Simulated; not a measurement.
The gradient vanishes at this geometry of Al2H4O3 (point group Cs).

```xyz
9

O     -2.0264     1.3016    -0.2951
Al    -0.9996     0.0374     0.1815
O     -1.6747    -1.2698     1.0223
O      0.6480     0.0226    -0.1405
Al     2.3035    -0.2227    -0.3428
H     -1.7287     2.0764    -0.7733
H     -2.6095    -1.3099     1.2304
H      2.8005    -0.9691    -1.6405
H      3.2870     0.3335     0.7579
```
Charge 0, spin multiplicity 1.

Q: A frequency calculation with B3LYP (VWN5)/def2-TZVP, restricted follows. What does it show?

A: Minimum. Vibrational wavenumbers (cm⁻¹): 60, 64, 73, 214, 266, 294 (the lowest ones).
